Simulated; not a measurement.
Species: Br III. Configuration: [Ar] 3d10 4s2 4p2 5s1 (not the ground configuration).

All-electron calculation, Dirac Kohn-Sham, PBEsol, spin-unpolarised, spherical densities, finite nucleus; open shells fill j = l - 1/2 first; Fermi nuclear charge, rms radius 4.1629 fm. Program: a radial shooting solver on a logarithmic mesh with Libxc functionals.

Energy parts (hartree):
total: -2602.94763
kinetic: 2669.03735
electron-nucleus: -6253.88031
Hartree: 1071.38641
exchange-correlation: -89.49108

Orbitals (lengths in bohr, moments of r in powers of bohr; r(max) is where P^2 peaks; r(90%) holds 90 % of the orbital's charge):
orbital  occ.  eigenvalue (hartree)  r(90%)     <r^2>   r(max)
1s1/2       2             -490.0188  0.0765  0.002463  0.02793
2s1/2       2             -64.73353   0.293   0.04235   0.1594
2p1/2       2             -58.42189   0.266   0.03254   0.1252
2p3/2       4             -56.67790   0.272   0.03398   0.1285
3s1/2       2              -9.83875   0.821    0.3500   0.4844
3p1/2       2              -7.64396   0.851    0.3634   0.4754
3p3/2       4              -7.39244   0.866    0.3771   0.4841
3d3/2       4              -3.58088   0.964    0.4245   0.4287
3d5/2       6              -3.54079   0.971    0.4302   0.4314
4s1/2       2              -1.70684    2.28     2.750    1.373
4p1/2       2              -1.20562    2.64     3.600    1.530
4p3/2       0              -1.17942    2.68     3.715    1.555
4d3/2       0              -0.52589    4.16     8.541    2.207
4d5/2       0              -0.52380    4.18     8.610    2.218
5s1/2       1              -0.51962    5.37     15.91    3.521
5p1/2       0              -0.39761    6.24     21.42    4.077
5p3/2       0              -0.39253    6.31     21.87    4.123

The highest occupied level is 5s1/2 at -14.140 eV. The configuration is held as typed, so some empty levels lie below it. Summed over all electrons, <r^2> = 36.12 bohr^2, which gives a Langevin (diamagnetic) susceptibility term of -28.6 x 10^-6 cm^3/mol. The electron density at the nucleus is 4.431e+04 e/bohr^3.

Timing: the run behind this took 0.11 s of wall time on one thread of Arm Neoverse V2. The host was shared with other jobs.
